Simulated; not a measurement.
Correlation energies from several functionals, in hartree. Species: Rf4+ [Rn] 5f14; Sn4+ [Kr] 4d10; Xe3+ [Kr] 4d10 5s2 5p3. All-electron calculation, non-relativistic Kohn-Sham, LDA (Slater exchange, Perdew-Wang correlation), spin-polarised, spherical densities, point nucleus. Program: a radial shooting solver on a logarithmic mesh with Libxc functionals. Every spin shell is full or empty, so the densities are truly spherical. Functionals are evaluated on that one density, not self-consistently.

functional     Rf4+     Sn4+     Xe3+
PW92        -11.043  -4.5798  -5.0069
VWN5        -11.086  -4.6001  -5.0291
Wigner      -5.4703  -2.4908  -2.6788
PBE         -6.6522  -2.5458  -2.7857
PBEsol      -7.3979  -2.8753  -3.1525
P86         -7.4374  -2.8779  -3.1610
PW91        -7.1169  -2.7539  -3.0152
AM05        -10.470  -4.2715  -4.6731
OP (B88)    -5.5866  -2.3538  -2.5480
TPSS        -6.6487  -2.5475  -2.7861
revTPSS     -6.6918  -2.5740  -2.8172
SCAN        -6.7100  -2.5187  -2.7845
r2SCAN      -6.7091  -2.5323  -2.8023
B95         -8.3557  -3.1226  -3.4286
Tao-Mo      -6.5366  -2.4609  -2.6943

Timing: 3 timed runs behind this took 0.19 to 0.33 s of wall time each, on one thread of Arm Neoverse V2. The hosts were shared with other jobs, which can slow a run.
